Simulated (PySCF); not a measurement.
Intended: H6BNO2 (SMILES N.OBO), singlet, at the geometry of the source list, PBE0/6-31G in PySCF.

Input for PySCF:
```python
from pyscf import gto, scf, dft

mol = gto.M(
    atom='''
B    -0.33400000   -0.16350000    0.49220000
H     0.06360000   -1.18620000    0.98790000
O    -0.07580000    1.03750000    1.20020000
H    -0.05030000    0.90520000    2.14260000
O    -1.57430000   -0.21340000   -0.17210000
H    -1.86020000   -1.10580000   -0.35670000
N     0.82180000    0.10860000   -0.89580000
H     1.46160000   -0.64770000   -1.10090000
H     1.31580000    0.94430000   -0.60640000
H     0.23160000    0.32100000   -1.69120000
''',
    basis='6-31g',
    verbose=4,
)

mf = dft.RKS(mol)
mf.xc = '0.25*HF + 0.75*PBE + PBE'
mf.kernel()
```

It wrote (shortened):

```
PySCF version 2.14.0

[INPUT] verbose = 4
[INPUT] num. atoms = 10
[INPUT] num. electrons = 34
[INPUT] charge = 0
[INPUT] spin (= nelec alpha-beta = 2S) = 0
[INPUT] symmetry False subgroup None
[INPUT] Mole.unit = angstrom
[INPUT] Symbol           X                Y                Z      unit          X                Y                Z       unit  Magmom
[INPUT]  1 B     -0.334000000000  -0.163500000000   0.492200000000 AA   -0.631168525605  -0.308970221366   0.930123198511 Bohr   0.0
[INPUT]  2 H      0.063600000000  -1.186200000000   0.987900000000 AA    0.120186581522  -2.241593128959   1.866860438458 Bohr   0.0
[INPUT]  3 O     -0.075800000000   1.037500000000   1.200200000000 AA   -0.143241240242   1.960590854236   2.268049294703 Bohr   0.0
[INPUT]  4 H     -0.050300000000   0.905200000000   2.142600000000 AA   -0.095053224066   1.710580087956   4.048927194493 Bohr   0.0
[INPUT]  5 O     -1.574300000000  -0.213400000000  -0.172100000000 AA   -2.974995837903  -0.403267554982  -0.325221866038 Bohr   0.0
[INPUT]  6 H     -1.860200000000  -1.105800000000  -0.356700000000 AA   -3.515268536916  -2.089659148544  -0.674065308632 Bohr   0.0
[INPUT]  7 N      0.821800000000   0.108600000000  -0.895800000000 AA    1.552976929168   0.205224257128  -1.692816662385 Bohr   0.0
[INPUT]  8 H      1.461600000000  -0.647700000000  -1.100900000000 AA    2.762023703664  -1.223975610881  -2.080399490534 Bohr   0.0
[INPUT]  9 H      1.315800000000   0.944300000000  -0.606400000000 AA    2.486501634703   1.784468379427  -1.145929921936 Bohr   0.0
[INPUT] 10 H      0.231600000000   0.321000000000  -1.691200000000 AA    0.437660570449   0.606602085985  -3.195904821864 Bohr   0.0

nuclear repulsion = 128.644591285034
number of shells = 32
number of NR pGTOs = 112
number of NR cGTOs = 48
basis = 6-31g
ecp = {}

******** <class 'pyscf.dft.rks.RKS'> ********
method = RKS
initial guess = minao
damping factor = 0
level_shift factor = 0
DIIS = <class 'pyscf.scf.diis.CDIIS'>
diis_start_cycle = 1
diis_space = 8
diis_damp = 0
SCF conv_tol = 1e-09
SCF conv_tol_grad = None
SCF max_cycles = 50
direct_scf = True
direct_scf_tol = 1e-13
XC library pyscf.dft.libxc version 7.1.2
    S. Lehtola, C. Steigemann, M. J. T. Oliveira, and M. A. L. Marques,  SoftwareX 7, 1–5 (2018)
XC functionals = 0.25*HF + 0.75*PBE + PBE
    J. P. Perdew, K. Burke, and M. Ernzerhof,  Phys. Rev. Lett. 77, 3865 (1996)
    J. P. Perdew, K. Burke, and M. Ernzerhof,  Phys. Rev. Lett. 78, 1396 (1997)
    J. P. Perdew, K. Burke, and M. Ernzerhof,  Phys. Rev. Lett. 77, 3865 (1996)
    J. P. Perdew, K. Burke, and M. Ernzerhof,  Phys. Rev. Lett. 78, 1396 (1997)
radial grids:
    Treutler-Ahlrichs [JCP 102, 346 (1995); DOI:10.1063/1.469408] (M4) radial grids

becke partition: Becke, JCP 88, 2547 (1988); DOI:10.1063/1.454033
pruning grids: <function nwchem_prune>
grids dens level: 3
symmetrized grids: False
atomic radii adjust function: <function treutler_atomic_radii_adjust>
small_rho_cutoff = 0
Set gradient conv threshold to 3.16228e-05
Initial guess from minao.
tot grids = 114960
init E= -263.236583576389
  HOMO = -0.902823750098531  LUMO = -0.443440371906491  gap/eV = 12.50046
cycle= 1 E= -263.313626010668  delta_E= -0.077  |g|= 1.94  |ddm|= 3.34
  HOMO = -0.313071235065253  LUMO = -0.0825952532715941  gap/eV = 6.27157
cycle= 2 E= -263.330517546312  delta_E= -0.0169  |g|= 1.99  |ddm|= 2.95
  HOMO = -0.670895820139455  LUMO = -0.154722338987123  gap/eV = 14.04580
cycle= 3 E= -264.164923702485  delta_E= -0.834  |g|= 0.115  |ddm|=  1.7
  HOMO = -0.682884529511878  LUMO = -0.172591189327224  gap/eV = 13.88579
cycle= 4 E= -264.167520837823  delta_E= -0.0026  |g|= 0.0663  |ddm|= 0.145
  HOMO = -0.686525575624735  LUMO = -0.165137262797047  gap/eV = 14.18770
cycle= 5 E= -264.168548610274  delta_E= -0.00103  |g|= 0.00825  |ddm|= 0.0531
  HOMO = -0.685211368537941  LUMO = -0.164278657031969  gap/eV = 14.17530
cycle= 6 E= -264.168569655981  delta_E= -2.1e-05  |g|= 0.00166  |ddm|= 0.0101
  HOMO = -0.68553391835215  LUMO = -0.164495354156683  gap/eV = 14.17818
cycle= 7 E= -264.168570452946  delta_E= -7.97e-07  |g|= 0.000613  |ddm|= 0.00228
  HOMO = -0.685609280798104  LUMO = -0.164499111278825  gap/eV = 14.18013
cycle= 8 E= -264.16857052871  delta_E= -7.58e-08  |g|= 0.000175  |ddm|= 0.000561
  HOMO = -0.685599554817039  LUMO = -0.164492525960955  gap/eV = 14.18004
cycle= 9 E= -264.168570536216  delta_E= -7.51e-09  |g|= 8.59e-06  |ddm|= 0.000159
  HOMO = -0.685600536865173  LUMO = -0.164492241613785  gap/eV = 14.18008
cycle= 10 E= -264.168570536246  delta_E= -2.93e-11  |g|= 9.06e-07  |ddm|= 1.24e-05
  HOMO = -0.685600542512939  LUMO = -0.164492096079363  gap/eV = 14.18008
Extra cycle  E= -264.168570536247  delta_E= -1.25e-12  |g|= 3.98e-07  |ddm|= 1.34e-06
converged SCF energy = -264.168570536247
```

Problem. Find the mistake and give the fix.

Solution. The text has no comma between exchange and correlation. The run ends without an error, but with the wrong result: -264.16857 Eh against -233.40758 Eh for the correct input (-30.76 Eh). Signs: functional in use 0.25*HF + 0.75*PBE + PBE in place of pbe0. Mend: '0.25*HF + 0.75*PBE, PBE'.
```diff
 mf = dft.RKS(mol)
-mf.xc = '0.25*HF + 0.75*PBE + PBE'
+mf.xc = 'pbe0'
 mf.kernel()
```
